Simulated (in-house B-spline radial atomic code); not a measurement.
Atomic self-consistent-field run: the radon ion Rn⁺. Level of theory: Dirac-Kohn-Sham LDA VWN5, spherical fractional occupations, Fermi nucleus of rms radius 5.6915 fm, inside a hard spherical wall at 2.47 bohr; calculated with a B-spline radial code for spherical atoms.

Command:
```bash
python run_scf.py task.json out
```
Settings (nuclear radius in fm, mass in u):
```
Z                86
configuration    [Xe] 4f14 5d9 6s2 6p5 6f1
hamiltonian      dirac
method           lda,vwn
spin_polarised   False
nucleus          fermi
rms_radius       5.6915
atomic_mass      222.01758
speed_of_light   137.035999084
wall_radius      2.47
```

Output (hartree, bohr):
```
 radial grid: 58 intervals, B-splines of order 8, outer radius 2.47 bohr

 iter        energy (Eh)    residual
    1      -23585.031554    1.15e+00
    2      -23585.550506    2.51e-01
    3      -23586.606237    3.03e-02
    4      -23586.608065    1.40e-02
    5      -23586.608323    1.28e-03
    6      -23586.608341    2.46e-04
    7      -23586.608342    1.56e-05
    8      -23586.608342    3.02e-06
    9      -23586.608342    1.50e-07

 total energy                    -23586.60834
 kinetic                           27981.7194
 electron-nucleus                 -60213.5349
 Hartree                            9058.8507
 exchange-correlation               -413.6435

 first-order corrections (not in the total)
   Gaunt                            32.9073
   retardation                      -3.4896
   frequency dependence             -0.7086
   self-energy                      25.4664
   Uehling                          -5.7548
   Wichmann-Kroll                    0.2823

 orbital      occ     eigenvalue          <r>       <r^2>       <1/r>     <1/r^2>       <r^4>       r_max    small
 1s1/2      2.000     -3610.7801    0.0150562  0.00031582     109.088     30978.2 2.79337e-07    0.009135  1.09e-01
 2s1/2      2.000      -656.2577    0.0625687  0.00470347     27.2146     4655.03 3.91659e-05      0.0537  2.53e-02
 2p1/2      2.000      -631.9213    0.0510438  0.00327994      27.193     1479.03 2.27746e-05      0.0389  2.55e-02
 2p3/2      4.000      -530.9572    0.0604662  0.00445393      21.078     608.998  3.8943e-05     0.04709  2.21e-02
 3s1/2      2.000      -160.2410       0.1627   0.0304364     9.95774     1083.52  0.00140421      0.1512  8.59e-03
 3p1/2      2.000      -149.0859     0.153318   0.0274994     9.87709     354.054   0.0012036      0.1404  8.55e-03
 3p3/2      4.000      -126.2581     0.170425   0.0337452     8.26853      147.97  0.00178301      0.1569  7.56e-03
 3d3/2      4.000      -107.9392     0.147543   0.0255496     8.17347     84.0146  0.00115087      0.1212  7.45e-03
 3d5/2      6.000      -103.1553     0.152678   0.0272301     7.82778     75.5411   0.0012918      0.1257  7.19e-03
 4s1/2      2.000       -37.5320     0.356985     0.14403     4.24927     288.023   0.0298685      0.3383  3.02e-03
 4p1/2      2.000       -32.6010     0.356654    0.144927     4.14309     92.7984   0.0309853      0.3349  2.93e-03
 4p3/2      4.000       -26.8622      0.39221    0.174829      3.5841     39.0218   0.0448942      0.3678  2.54e-03
 4d3/2      4.000       -18.8291     0.393095    0.178384     3.39579     20.9832   0.0497498      0.3572  2.34e-03
 4d5/2      6.000       -17.7608     0.404208    0.188379     3.27382     18.8466   0.0553804       0.367  2.24e-03
 5s1/2      2.000        -6.6779     0.774619    0.672192      1.8105     66.8379    0.644503      0.7228  8.73e-04
 5p1/2      2.000        -4.8988     0.818389    0.754117     1.69113     20.1114    0.828314      0.7515  7.81e-04
 5p3/2      4.000        -3.7200     0.905907     0.92285     1.48339     8.47801     1.23338      0.8277  6.53e-04
 4f5/2      6.000        -7.2613     0.405955    0.195501     2.96678     10.7966    0.071871      0.3187  1.89e-03
 4f7/2      8.000        -7.0041     0.411854    0.201122     2.92063     10.4344   0.0760119      0.3231  1.85e-03
 5d3/2      3.600        -1.1811      1.05604     1.25781     1.23734     3.67468     2.29774      0.9326  4.71e-04
 5d5/2      5.400        -1.0228      1.08438     1.32289     1.19687     3.29944     2.51485       0.961  4.47e-04
 6s1/2      2.000         0.0350      1.48299     2.38764    0.888602     18.4875     7.02391       1.544  3.01e-04
 6p1/2      1.667         0.7007      1.51682     2.50463    0.876747     6.45115     7.71471       1.619  3.11e-04
 6p3/2      3.333         1.1223      1.54056     2.60008    0.870069      3.5448     8.36915       1.695  3.35e-04
 6f5/2      0.429         4.7513      1.39836      2.3234     1.03245     2.10009     8.06688       1.937  5.02e-04
 6f7/2      0.571         4.7965      1.39816     2.32272     1.03121     2.07787     8.06695        1.94  5.03e-04
```

Run time, properties included: 0.92 s on 1 thread of Intel(R) Xeon(R) Platinum 8375C CPU @ 2.90GHz, on a shared host.

For the Dirac Hamiltonian the kinetic term is c α·p + (β - 1)c².
